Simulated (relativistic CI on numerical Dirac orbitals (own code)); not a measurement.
**What each ingredient does to the levels of Db28+**

Base calculation: Dirac-Coulomb-Breit CI, separate exchange-only KLI orbitals for each configuration, model QED, unscaled Slater integrals.

Configurations in the expansion (outside the closed core [Kr] 4d10 4f14): 5s2.5p6.5d9, 5s2.5p6.5d8.5f, 5s2.5p5.5d10, 5s2.5p6.5d8.6s, 5s2.5p6.5d8.5g, 5s2.5p5.5d9.5f, 5s.5p6.5d10, 5s2.5p6.5d8.6p, 5s2.5p6.5d7.5f.6s, 5s2.5p5.5d9.5g, 5s2.5p6.5d7.6s.6p, 5s.5p6.5d9.5f, 5s2.5p6.5d8.6d, 5s2.5p5.5d9.6s, 5s2.5p6.5d7.6s2, 5s2.5p6.5d6.5f.6s2, 5s2.5p6.5d6.5g.6s2, 5s2.5p5.5d7.5f.6s2. Double excitations out of closed p, d and f shells are left out; levels of such configurations are missing from the list, as are those of other unlisted configurations, and high levels can miss mixing partners.

Variants: (1) QED terms removed. Shifts of the energy above 5s2.5p6.5d9 2D_5/2, in cm⁻¹, for the lowest level and the first level of each name with at least 55 % of one term (blank where a level changes its place among those of its configuration and J or its character, or is not in the variant):

```csv
Level,Base,Δ(1)
5s2.5p6.5d9 2D_5/2,0,0
5s2.5p6.5d9 2D_3/2,196484,-381
5s2.5p5.5d10 2P°_3/2,1326996,+1340
5s2.5p6.5d8.5f 4I°_15/2,1405126,+178
5s2.5p6.5d8.5f 4H°_13/2,1417450,+176
5s2.5p6.5d8.6s 4F_9/2,1485953,-4892
5s2.5p6.5d8.6s 2F_7/2,1502436,-4890
5s2.5p6.5d8.5f 4F°_3/2,1533800,-39
5s2.5p6.5d8.5f 4I°_11/2,1562872,-39
5s2.5p6.5d8.5f 2K°_13/2,1578158,-43
5s2.5p6.5d8.5f 2K°_15/2,1620767,-198
5s2.5p6.5d8.5f 2I°_11/2,1628634,-51
```

At this charge energies of transitions that change n are usually good to better than 1 %, and those within a shell (Δn = 0) to a few per cent.

Ionisation energy from the two ground configurations alone: base 871.859 eV. The NIST ASD value (theoretical) is 872 eV.

LS names give the leading component of a level, which can be under half, so a name can repeat, a term be missing and a line seem to break the LS rules.

Run times: of two timed runs behind this, the shorter took 2.2 s of wall time and the longer 2.5 s, on one thread of Arm Neoverse V2. The hosts were shared with other jobs, which can slow a run.
